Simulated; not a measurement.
Ac LXII, 28 electrons, occupied as [Ar] 3d10. Method: Dirac Kohn-Sham, LB94 model potential, spin-unpolarised, spherical densities, finite nucleus; Fermi nuclear charge, rms radius 5.6697 fm; computed with a radial shooting solver on a logarithmic mesh with Libxc functionals.

Unscreened Slater integrals over Kohn-Sham orbitals (hartree). Large and small components are both included.

\begin{tabular}{lr}
integral & value \\ \hline
F0(3d5/2,3d5/2) & 6.3988 \\
F2(3d5/2,3d5/2) & 3.2933 \\
F4(3d5/2,3d5/2) & 2.1266 \\
F0(3d5/2,3d3/2) & 6.5098 \\
F2(3d5/2,3d3/2) & 3.3263 \\
G2(3d5/2,3d3/2) & 3.2326 \\
G4(3d5/2,3d3/2) & 2.0860 \\
F0(3d5/2,3p3/2) & 5.9358 \\
F2(3d5/2,3p3/2) & 2.8322 \\
G1(3d5/2,3p3/2) & 2.9836 \\
G3(3d5/2,3p3/2) & 2.0005 \\
F0(3d5/2,3p1/2) & 6.3064 \\
G3(3d5/2,3p1/2) & 2.2660 \\
F0(3d3/2,3d3/2) & 6.6294 \\
F2(3d3/2,3d3/2) & 3.3694 \\
F0(3d3/2,3p3/2) & 6.0227 \\
F2(3d3/2,3p3/2) & 2.8179 \\
G1(3d3/2,3p3/2) & 2.8991 \\
G3(3d3/2,3p3/2) & 1.9430 \\
F0(3d3/2,3p1/2) & 6.4135 \\
G1(3d3/2,3p1/2) & 3.5210 \\
F0(3p3/2,3p3/2) & 5.6697 \\
F2(3p3/2,3p3/2) & 2.8138 \\
F0(3p3/2,3p1/2) & 5.9675 \\
G2(3p3/2,3p1/2) & 2.7911 \\
F0(3p1/2,3p1/2) & 6.3424 \\
\end{tabular}

The run behind this took 0.07 s on one thread (processor not recorded).
